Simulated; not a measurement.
Reactions of `[OH][GeH]([SiH3])[SH]`.

Isolated molecules relaxed with PBE0-D4/def2-TZVP; ΔE leaves out vibrations. CCSD(T)/CBS adds triple-zeta CCSD(T) − MP2 to the extrapolated MP2 energy (def2 sets, frozen cores). This one scheme is used for every species. Functionals use def2-TZVPP. def2 core potentials past Kr. For Ge, Sb outer-core shells are correlated without core-valence functions, which leaves a few kJ/mol of doubt a bond. Scalar relativity is left out up to krypton. One conformer a species, not always the lowest.

```csv
reaction,CCSD(T)/CBS(def2) (eV)
`[OH][GeH]([SiH3])[SH]` + H–F → `[OH][GeH]([F])[SiH3]` + H₂S,-0.10
`[OH][GeH]([SiH3])[SH]` → `[OH][GeH]` + `[SiH3]S`,1.25
`[OH][GeH]([SiH3])[SH]` → `[OH][GeH2][SH]` + `[SiH2]`,2.64
`[OH][GeH]([SiH3])[SH]` + H₂ → `[OH][GeH2][SH]` + SiH₄,?
`[OH][GeH]([SiH3])[SH]` + CH₄ → `[CH3][GeH]([SiH3])[SH]` + H₂O,0.45
`[OH][GeH]([SiH3])[SH]` + `CB(O)S` → `CB(S)O[SiH3]` + `[OH][GeH2][SH]`,-0.68
`[OH][GeH]([SiH3])[SH]` + `[NH2][SbH][OH]` → `[OH][SbH][NH][SiH3]` + `[OH][GeH2][SH]`,?
`[OH][GeH]([SiH3])[SH]` + H₂ → `[SiH3][GeH2][SH]` + H₂O,0.13
`[OH][GeH]([SiH3])[SH]` → `O[SiH2][S][GeH3]`,?
`[OH][GeH]([SiH3])[SH]` + NH₃ → `[NH2][GeH]([OH])[SH]` + SiH₄,0.02
```

(1) Fill in the missing values. (Best estimate.)

Largest T1 diagnostic: 0.016, for `[OH][GeH]`.

Results:

(1) Computed: `[OH][GeH]([SiH3])[SH]` + H₂ → `[OH][GeH2][SH]` + SiH₄: -0.01 eV; `[OH][GeH]([SiH3])[SH]` + `[NH2][SbH][OH]` → `[OH][SbH][NH][SiH3]` + `[OH][GeH2][SH]`: -0.45 eV; `[OH][GeH]([SiH3])[SH]` → `O[SiH2][S][GeH3]`: -1.12 eV.

Wall times of runs on species here (2 to 12 atoms): PBE0-D4/def2-TZVPP single point (21 runs), 0.05 to 4.9 s each; PBE0-D4/def2-TZVP vibrational analysis (17 runs), 0.15 s to 3.1 min each; PBE0-D4/def2-TZVP relaxation (21 runs), 0.15 s to 2.2 min each; CCSD(T)/def2-TZVPP single point (21 runs), 0.1 s to 4.9 min each. They ran on 2 to 4 threads of various AMD EPYC, Arm Neoverse and Intel Xeon processors (where recorded). Some hosts were shared, so the times are rough. The program was a development build.
